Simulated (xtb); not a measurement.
xtb input (GFN-FF):

```bash
xtb mol.xyz --gfnff --opt tight --chrg 0 --uhf 0
```
mol.xyz:
```
2

Au    -0.00000000    -0.00000000    -1.27682546
Au     0.00000000     0.00000000     1.27682546
```

Output:

```
           -------------------------------------------------
          |                Calculation Setup                |
           -------------------------------------------------

          ==================== Thresholds ====================
          CN  :   150.00000
          rep :   500.00000
          disp:  2500.00000
          HB1 :   250.00000
          HB2 :   450.00000

          Pauling EN used:
          Z :79  EN :  2.20
          electric field strengths (au): 0.000

           -------------------------------------------------
          |           Force Field Initialization            |
           -------------------------------------------------

          distances ...
          ----------------------------------------
          generating topology and atomic info file ...
          pair mat ...
          computing topology distances matrix with Floyd-Warshall algo ...
          making topology EEQ charges ...
          #fragments for EEQ constrain: 1
          ----------------------------------------
          generating topology and atomic info file ...
          pair mat ...
          computing topology distances matrix with Floyd-Warshall algo ...
          making topology EEQ charges ...
          #fragments for EEQ constrain: 1
          rings ...
          # BATM   0
          # H in HB   0

  atom   neighbors  erfCN metchar sp-hybrid imet pi  qest     coordinates
    1  Au      1    0.93   0.01         2    2    0   0.000   -0.000000   -0.000000   -2.412850
    2  Au      1    0.93   0.01         2    2    0   0.000    0.000000    0.000000    2.412850

          #atoms :   2
          #bonds :   1
          #angl  :   0
          #tors  :   0
          #nmol  :   1
          #optfrag :   1
           -------------------------------------------------
          |                   G F N - F F                   |
          |          A general generic force-field          |
          |                  Version 1.0.3                  |
           -------------------------------------------------
          Number of HB bonds (bound hydrogen)     0
          Number of HB bonds (unbound hydrogen)   0
          Number of XB bonds                      0

 E+G (total)                   0 d,  0 h,  0 min,  0.000 sec
 distance/D3 list               ...        0 min,  0.000 sec (  0.927%)
 non bonded repulsion           ...        0 min,  0.000 sec ( 12.183%)
 dCN                            ...        0 min,  0.000 sec (  2.299%)
 EEQ energy and q               ...        0 min,  0.000 sec ( 21.519%)
 D3                             ...        0 min,  0.000 sec ( 20.995%)
 EEQ gradient                   ...        0 min,  0.000 sec (  9.307%)
 bonds                          ...        0 min,  0.000 sec (  5.543%)
 bend and torsion               ...        0 min,  0.000 sec (  0.844%)
 bonded ATM                     ...        0 min,  0.000 sec (  0.359%)
 HB/XB (incl list setup)        ...        0 min,  0.000 sec ( 10.515%)

         :::::::::::::::::::::::::::::::::::::::::::::::::::::
         ::                     SUMMARY                     ::
         :::::::::::::::::::::::::::::::::::::::::::::::::::::
         :: total energy              -0.026839679879 Eh    ::
         :: gradient norm              0.003696224159 Eh/a0 ::
         ::.................................................::
         :: bond energy               -0.028383883136 Eh    ::
         :: angle energy               0.000000000000 Eh    ::
         :: torsion energy             0.000000000000 Eh    ::
         :: repulsion energy           0.002189959874 Eh    ::
         :: electrostat energy         0.000000000000 Eh    ::
         :: dispersion energy         -0.000645756617 Eh    ::
         :: HB energy                  0.000000000000 Eh    ::
         :: XB energy                  0.000000000000 Eh    ::
         :: bonded atm energy          0.000000000000 Eh    ::
         :: external energy            0.000000000000 Eh    ::
         :: add. restraining           0.000000000000 Eh    ::
         :: total charge               0.000000000000 e     ::
         :::::::::::::::::::::::::::::::::::::::::::::::::::::

      -----------------------------------------------------------
     |                   =====================                   |
     |                        A N C O P T                        |
     |                   =====================                   |
     |               Approximate Normal Coordinate               |
     |                Rational Function Optimizer                |
      -----------------------------------------------------------
      -----------------------------------------------------------
     |                   =====================                   |
     |                        A N C O P T                        |
     |                   =====================                   |
     |               Approximate Normal Coordinate               |
     |                Rational Function Optimizer                |
      -----------------------------------------------------------

          ...................................................
          :                      SETUP                      :
          :.................................................:
          :   optimization level             tight          :
          :   max. optcycles                   200          :
          :   ANC micro-cycles                  20          :
          :   degrees of freedom                 1          :
          :.................................................:
          :   RF solver                   davidson          :
          :   write xtbopt.log                true          :
          :   linear (good luck)              true          :
          :   energy convergence         0.1000000E-05 Eh   :
          :   grad. convergence          0.8000000E-03 Eh/α :
          :   maxmium RF displ.          1.0000000          :
          :   Hlow (freq-cutoff)         0.1000000E-01      :
          :   Hmax (freq-cutoff)         5.0000000          :
          :   S6 in model hess.         20.0000000          :
          ...................................................

generating ANC from exact Hessian ...
Using GFN-FF Lindh-Hessian
 Shifting diagonal of input Hessian by    0.0000000000000000
 Lowest  eigenvalues of input Hessian
    0.000000    0.000000    0.000000    0.000000    0.000000    0.033750
 Highest eigenvalues
    0.000000    0.000000    0.000000    0.000000    0.000000    0.033750

........................................................................
.............................. CYCLE    1 ..............................
........................................................................
     iter. time                 ...        0 min,  0.000 sec
 * total energy  :    -0.0268397 Eh     change        0.0000000E+00 Eh
   gradient norm :     0.0036962 Eh/α   predicted     0.0000000E+00 (   0.00%)
   displ. norm   :     0.1082358 α      lambda       -0.4000615E-03
   maximum displ.:     0.1082358 α      in ANC's #1, #1, #1, ...

........................................................................
.............................. CYCLE    2 ..............................
........................................................................
     iter. time                 ...        0 min,  0.000 sec
 * total energy  :    -0.0264585 Eh     change        0.3811937E-03 Eh
   gradient norm :     0.0113449 Eh/α   predicted    -0.2023752E-03 (-153.09%)
   displ. norm   :     0.0811009 α      lambda       -0.9200852E-03
   maximum displ.:     0.0811009 α      in ANC's #1, #1, #1, ...

........................................................................
.............................. CYCLE    3 ..............................
........................................................................
     iter. time                 ...        0 min,  0.000 sec
 * total energy  :    -0.0268939 Eh     change       -0.4353757E-03 Eh
   gradient norm :     0.0002615 Eh/α   predicted    -0.4630681E-03 (   6.36%)
   displ. norm   :     0.0027405 α      lambda       -0.4814897E-06
   maximum displ.:     0.0027405 α      in ANC's #1, #1, #1, ...

........................................................................
.............................. CYCLE    4 ..............................
........................................................................
     iter. time                 ...        0 min,  0.000 sec
 * total energy  :    -0.0268941 Eh     change       -0.2252306E-06 Eh
   gradient norm :     0.0000975 Eh/α   predicted    -0.2388468E-06 (   6.05%)
   displ. norm   :     0.0007442 α      lambda       -0.4824163E-07
   maximum displ.:     0.0007442 α      in ANC's #1, #1, #1, ...

   *** GEOMETRY OPTIMIZATION CONVERGED AFTER 4 ITERATIONS ***

------------------------------------------------------------------------
 total energy gain   :        -0.0000544 Eh       -0.0341 kcal/mol
 total RMSD          :         0.0211251 a0        0.0112 Å
 total power (kW/mol):        -0.0357115 (step) -104.0115 (real)
------------------------------------------------------------------------

 ANCopt (total)                0 d,  0 h,  0 min,  0.001 sec
 optimizer setup                ...        0 min,  0.000 sec ( 10.864%)
 model hessian                  ...        0 min,  0.000 sec (  3.244%)
 ANC generation                 ...        0 min,  0.000 sec ( 18.842%)
 coordinate transformation      ...        0 min,  0.000 sec (  2.826%)
 single point calculation       ...        0 min,  0.000 sec ( 16.149%)
 optimization log               ...        0 min,  0.000 sec ( 14.619%)
 hessian update                 ...        0 min,  0.000 sec (  1.640%)
 rational function              ...        0 min,  0.000 sec ( 15.883%)

================
 final structure:
================
2
 xtb: 6.7.1
Au           0.00000000000000        0.00000000000000       -1.26564654717263
Au           0.00000000000000        0.00000000000000        1.26564654717263
Note: The following floating-point exceptions are signalling: IEEE_DIVIDE_BY_ZERO IEEE_UNDERFLOW_FLAG IEEE_DENORMAL
normal termination of xtb

 Bond Distances (Angstroems)
 ---------------------------
Au1-Au2=2.5313       Au2-Au1=2.5313
 Au Au Rav=2.5313 sigma=0.0000  Rmin=2.5313  Rmax=2.5313     1

 selected bond angles (degree)
 --------------------

 selected dihedral angles (degree)
 ---------------------------------

           -------------------------------------------------
          |                Final Singlepoint                |
           -------------------------------------------------
         :::::::::::::::::::::::::::::::::::::::::::::::::::::
         ::                     SUMMARY                     ::
         :::::::::::::::::::::::::::::::::::::::::::::::::::::
         :: total energy              -0.026894087040 Eh    ::
         :: gradient norm              0.000097463046 Eh/a0 ::
         ::.................................................::
         :: bond energy               -0.028763926089 Eh    ::
         :: angle energy               0.000000000000 Eh    ::
         :: torsion energy             0.000000000000 Eh    ::
         :: repulsion energy           0.002515669761 Eh    ::
         :: electrostat energy         0.000000000000 Eh    ::
         :: dispersion energy         -0.000645830712 Eh    ::
         :: HB energy                  0.000000000000 Eh    ::
         :: XB energy                  0.000000000000 Eh    ::
         :: bonded atm energy          0.000000000000 Eh    ::
         :: external energy            0.000000000000 Eh    ::
         :: add. restraining           0.000000000000 Eh    ::
         :: total charge               0.000000000000 e     ::
         :::::::::::::::::::::::::::::::::::::::::::::::::::::

           -------------------------------------------------
          |                Property Printout                |
           -------------------------------------------------

molecular dipole:
                 x           y           z       tot (Debye)
 q only:        0.000       0.000       0.000       0.000
           -------------------------------------------------
          |                Geometry Summary                 |
           -------------------------------------------------

      molecular mass/u    :      393.9331376
   center of mass at/Å    :        0.0000000       0.0000000       0.0000000
  moments of inertia/u·Å² :        0.0000000E+00   0.6310263E+03   0.6310263E+03
rotational constants/cm⁻¹ :             Infinity   0.2671463E-01   0.2671463E-01

 * 1 selected distances

     #   Z          #   Z                                           value/Å
     0   0          0   0                                         0.0000000 (max)

 * 0 distinct bonds (by element types)

   Z      Z             #   av. dist./Å        max./Å        min./Å

optimized geometry written to: xtbopt.xyz

           -------------------------------------------------
          | TOTAL ENERGY               -0.026894087040 Eh   |
          | GRADIENT NORM               0.000097463046 Eh/α |
           -------------------------------------------------
########################################################################
[WARNING] Runtime exception occurred
-1- gfnff_setup: Could not read topology file.
########################################################################

------------------------------------------------------------------------
------------------------------------------------------------------------
 total:
 SCF:
 ANC optimizer:
```
